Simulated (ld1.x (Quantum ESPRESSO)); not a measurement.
# Pr: TM pseudisation with LDA (PZ), fully relativistic reference atom.

ld1.x (Quantum ESPRESSO) 7.5 input, shortened:

```
&input
   title='Pr', zed=59., rel=2, dft='PZ', iswitch=3,
   config='[Xe] 4f3 5d0 6s2 6p0', rel_dist='average'
 /
 &inputp
   pseudotype=2, tm=.true., lloc=-1, rcloc=3.20,
   nlcc=.false.
 /
4
6S  1  0   2.00   0.00  2.85  2.85  0.0
5P  2  1   6.00   0.00  1.95  1.95  0.0
5D  3  2   0.00   0.00  3.45  3.45  0.0
4F  4  3   3.00   0.00  0.90  0.90  0.0
 &test
   configts(1)='4f3 5p6 5d0 6s2 6p0'
 /
```

Open shells are filled in proportion to 2j + 1 (rel_dist='average').

All-electron outer shells of the reference configuration (LDA (PZ), scalar-relativistic, ld1.x):

```
shell  level (eV)  outermost node (bohr)  outermost maximum (bohr)
   4d     -110.40                   0.30                      0.64
   5s      -39.13                   0.74                      1.35
   5p      -21.54                   0.79                      1.53
   6s       -3.59                   1.81                      3.80
   5d       -2.16                   0.91                      2.30
   4f       -1.43                      –                      0.69
   6p       -1.29                   2.18                      5.13
```

(1) Does this generation succeed?

## Answers

(1) No. ld1.x (Quantum ESPRESSO) 7.5 stopped with "run_pseudo: Errors in PS-KS equation": the pseudo-atom solver did not find the valence states with the expected number of nodes, which is the usual sign of a ghost state.

The run behind this lasted 1.5 s of wall time on one thread (processor not recorded).
